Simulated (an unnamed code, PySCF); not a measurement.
Two spin states of each member, GeXY, Y = chloro. All species are isolated molecules in the gas phase. Strings in code marks are SMILES.

Quantity: adiabatic spin-state energy, in kcal/mol.

Level 1: frozen-core fic-MRCISD+Q@CASSCF(2e,2o)/cc-pVTZ // B3LYP-D3(BJ)/def2-TZVP (unnamed code)
Level 2: PBE-D3(BJ)/def2-TZVP // B3LYP-D3(BJ)/def2-TZVP (PySCF)
Level 3: r2SCAN0/cc-pVTZ // B3LYP-D3(BJ)/def2-TZVP (unnamed code)
Level 4: HF/6-31G* // B3LYP-D3(BJ)/def2-TZVP (PySCF)

```tsv
species	level 2	level 3	level 4
`[SiH3][Ge][Cl]`: multiplicity 3 minus multiplicity 1	25.7	20.0	12.1
`[SH][Ge][Cl]`: multiplicity 3 minus multiplicity 1	52.5	48.1	37.8
`N#[C][Ge][Cl]`: multiplicity 3 minus multiplicity 1	47.7	42.4	33.0
`[C-]#[N+][Ge][Cl]`: multiplicity 3 minus multiplicity 1	57.0	53.7	44.5
```

Q: What does level 1 give for each?

A: 
- `[SiH3][Ge][Cl]`: multiplicity 3 minus multiplicity 1: 25.4
- `[SH][Ge][Cl]`: multiplicity 3 minus multiplicity 1: 52.8
- `N#[C][Ge][Cl]`: multiplicity 3 minus multiplicity 1: 48.5
- `[C-]#[N+][Ge][Cl]`: multiplicity 3 minus multiplicity 1: 59.3
